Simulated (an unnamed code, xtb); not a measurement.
**A geometry optimisation of CAgFO with r2SCAN-D4/def2-SVP**

The starting geometry of this gas-phase singlet has its atoms placed at random.

```yaml
atoms:
  - { symbol: C, position_ang: [-0.4428, -0.4158, -1.4767] }
  - { symbol: Ag, position_ang: [0.5697, 1.4252, -0.8242] }
  - { symbol: F, position_ang: [0.8675, -1.3405, 0.2736] }
  - { symbol: O, position_ang: [1.2363, -0.8524, -0.8952] }
```

Problem. One run relaxed it with r2SCAN-D4/def2-SVP. What is a likely outcome?

Solution. It ends as `O=[C](F)[Ag]`. Contacts that open: Ag2–O4 (2.37 → 2.96 Å), F3–O4 (1.32 → 2.21 Å). Contacts that close: C1–F3 (2.37 → 1.37 Å), C1–O4 (1.83 → 1.18 Å).

The energy falls by 9.85 eV over 23 steps:

| step | E − E(last) (eV) |
| --- | --- |
| 1 | 9.848 |
| 3 | 6.906 |
| 6 | 4.015 |
| 8 | 3.805 |
| 11 | 3.760 |
| 13 | 3.345 |
| 16 | 1.226 |
| 18 | 0.284 |
| 21 | 0.000 |
| 23 | 0.000 |

Final geometry (Å):

```json
{"atom": "C", "x (Å)": "0.7476", "y (Å)": "-0.4178", "z (Å)": "-0.7281"}
{"atom": "Ag", "x (Å)": "-0.4475", "y (Å)": "1.2103", "z (Å)": "-1.1442"}
{"atom": "F", "x (Å)": "0.0373", "y (Å)": "-1.3870", "z (Å)": "-0.0748"}
{"atom": "O", "x (Å)": "1.8933", "y (Å)": "-0.5890", "z (Å)": "-0.9754"}
```

From the same start GFN2-xTB ends elsewhere, differing in C1–F3 (3.80 against 1.37 Å here), Ag2–F3 (1.89 against 2.85 Å here).

From so rough a start the end depends on the optimiser's path, so another program may land elsewhere. The end wasn't checked by frequencies. Atoms past krypton carry core potentials, without spin–orbit terms. Run with the unnamed code, 2.4 min on 1 thread of AMD EPYC (Zen 3), with other jobs on the host.
